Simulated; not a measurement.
Ligand-field states of trans-Cr(acnac)2 (C₁₀H₁₆CrN₂O₂) at its PBE-D4/def2-SVP geometry (relaxed as a quintet).

```xyz
31

Cr   -0.0002   -0.0004   -0.0011
O    -1.3778    1.3809    0.1340
C    -2.6418    1.2482    0.3716
C    -3.4205    2.5437    0.4065
C    -3.2999    0.0258    0.5891
C    -2.6696   -1.2513    0.5798
C    -3.5177   -2.4801    0.8310
N    -1.3698   -1.4048    0.3588
H    -4.4971    2.3938    0.6082
H    -2.9946    3.2116    1.1842
H    -3.3022    3.0735   -0.5618
H    -4.3809    0.0557    0.7807
H    -4.5795   -2.2286    1.0084
H    -3.1399   -3.0373    1.7140
H    -3.4645   -3.1710   -0.0367
H    -1.0551   -2.3838    0.3818
O     1.3776   -1.3814   -0.1365
C     2.6415   -1.2485   -0.3750
C     3.4203   -2.5439   -0.4108
C     3.2994   -0.0260   -0.5922
C     2.6691    1.2512   -0.5812
C     3.5182    2.4807   -0.8251
N     1.3692    1.4043   -0.3600
H     4.4959   -2.3942   -0.6182
H     3.3073   -3.0712    0.5595
H     2.9907   -3.2139   -1.1845
H     4.3801   -0.0557   -0.7847
H     4.5725    2.2271   -1.0404
H     3.4966    3.1474    0.0628
H     3.1183    3.0649   -1.6803
H     1.0543    2.3832   -0.3823
```

CASSCF(4,5) on the Cr 3d shell in def2-SVP, averaged with equal weights over 5 quintets and 12 triplets and 6 singlets, then SC-NEVPT2; no spin–orbit coupling. The space holds no ligand orbitals and no second d shell, so covalent complexes are described poorly.

Task: Estimate the states' energies above the lowest.

Result: 
| state | CASSCF (cm⁻¹) | NEVPT2 (cm⁻¹) |
| --- | --- | --- |
| quintet 1 | 0 | 0 |
| quintet 2 | 19936 | 21863 |
| quintet 3 | 22118 | 23256 |
| quintet 4 | 23715 | 25593 |
| quintet 5 | 24754 | 26668 |
| triplet 1 | 19844 | 18492 |
| triplet 2 | 20054 | 18464 |
| triplet 3 | 20163 | 18513 |
| triplet 4 | 20578 | 19340 |
| triplet 5 | 23095 | 20775 |
| triplet 6 | 23401 | 21312 |
| triplet 7 | 23653 | 21862 |
| triplet 8 | 25007 | 22536 |
| triplet 9 | 25832 | 23512 |
| triplet 10 | 25976 | 23636 |
| triplet 11 | 26235 | 23549 |
| triplet 12 | 31553 | 29468 |
| singlet 1 | 28347 | 26334 |
| singlet 2 | 28382 | 26361 |
| singlet 3 | 28688 | 27092 |
| singlet 4 | 28749 | 27197 |
| singlet 5 | 30987 | 27070 |
| singlet 6 | 33036 | 30608 |
The lowest NEVPT2 state is a quintet. It took 6.9 min on 2 threads of AMD EPYC 7R13 on a shared host and a share (18 GiB) of an NVIDIA H100 80GB HBM3, peak host memory 2.7 GiB.
